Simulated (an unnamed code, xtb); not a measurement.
One start relaxed at several levels (xtb for GFN2-xTB, else the unnamed code in def2-TZVP; the unnamed code runs unrestricted): Br3Ge (intended: SMILES [Br][Ge]([Br])[Br]), all coordinates scaled by 1.25.

```xyz
4

Br     0.6478     1.6075    -2.1919
Ge     0.2790     0.5746     0.6251
Br     1.7305    -2.0758     0.7092
Br    -2.6573    -0.1063     0.8576
```
Charge 0, spin multiplicity 2.

Bonds are judged by distance (1.2 times the sum of covalent radii, 1.32 for bridging hydrogen, 1.5 where pieces are held stiffly; atoms across a flat four-ring of two O, N, S or halogen bridges, and doubly bridged s-block atoms, are not joined).

The multiplicity alone is fixed; the levels may sit in different spatial states.

```tsv
level	first stationary point	lowering from it (kcal/mol)	final structure	point group	Br–Ge bonds (Å)	lowest mode (cm⁻¹)	rough cost (core-s, shared machine)
GFN2-xTB	minimum	0.0	same bonds	C3v	2.418 to 2.419	63	-
PBE	minimum	0.0	same bonds	C3v	2.347	75	200
PBE0	minimum	0.0	same bonds	C3v	2.313	82	600
```

GFN2-xTB: This xTB method has no spin polarisation; the multiplicity only sets the occupations.
PBE, PBE0: At the end point <S²> = 0.75.
